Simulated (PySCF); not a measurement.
# [Tm(CN)2]+ at several levels of theory

Computed with PySCF 2.14.0 (density fitting, no spin-orbit coupling) at the geometry relaxed with PBE0:

```xyz
5
[Tm(CN)2]+ (singlet in the valence; each metal's 4f electrons, 12 of them, lie in its core potential, out of spins and levels)
Tm    0.0000    0.0000   -0.5557
C     1.8268    0.0000    0.6973
N     2.8313    0.0000    1.2928
C    -1.8268    0.0000    0.6973
N    -2.8313    0.0000    1.2928
```

```json
{"level": "PBE0", "basis": "Tm lcecp-1-SVP with ECP58, C def2-SVP, N def2-SVP", "state": "singlet", "HOMO (eV)": "-14.29", "gap (eV)": "5.42", "charge on Tm1 (e)": "1.56", "population of f-type functions on Tm1 (polarisation alone where 4f lies in the core)": "0.02", "dipole about the centre of mass (D)": "7.86", "largest force component (eV/Å)": "0.01"}
{"level": "BP86", "basis": "the same", "state": "singlet", "HOMO (eV)": "-12.75", "gap (eV)": "3.28", "charge on Tm1 (e)": "1.41", "population of f-type functions on Tm1 (polarisation alone where 4f lies in the core)": "0.02", "dipole about the centre of mass (D)": "7.23", "largest force component (eV/Å)": "1.54"}
{"level": "PBE0", "basis": "Tm lcecp-1-TZVP with ECP58, C def2-TZVP, N def2-TZVP", "state": "singlet", "HOMO (eV)": "-14.26", "gap (eV)": "5.41", "charge on Tm1 (e)": "1.81", "population of f-type functions on Tm1 (polarisation alone where 4f lies in the core)": "0.02", "dipole about the centre of mass (D)": "7.96", "largest force component (eV/Å)": "0.78"}
```

In the lcecp rows the 4f levels are missing from HOMO and gap, and the state counts the valence alone.

Charges are Mulliken's, which hang on the basis. The relaxation used the grid (50, 194), these runs (75, 302) or, all-electron (x2c bases, spin-free X2C Hamiltonian), (99, 590).

**Question.** What does PBE with Tm lcecp-1-SVP with ECP58, C def2-SVP, N def2-SVP give here?

**Answer.** state singlet, HOMO (eV) -12.63, gap (eV) 3.02, charge on Tm1 (e) 1.40, population of f-type functions on Tm1 (polarisation alone where 4f lies in the core) 0.02, dipole about the centre of mass (D) 7.18, largest force component (eV/Å) 1.49. Time: 3.5 s on 2 threads of Arm Neoverse V2, with other jobs on the host, from an already converged density.

In the first row's basis the gap widens with exact exchange: 3.0 to 3.3 eV for PBE, BP86 (none); 5.4 eV for PBE0 (a fixed share).

An lcecp potential fixes the number of 4f electrons, so in runs with it no electron can move into or out of that shell.
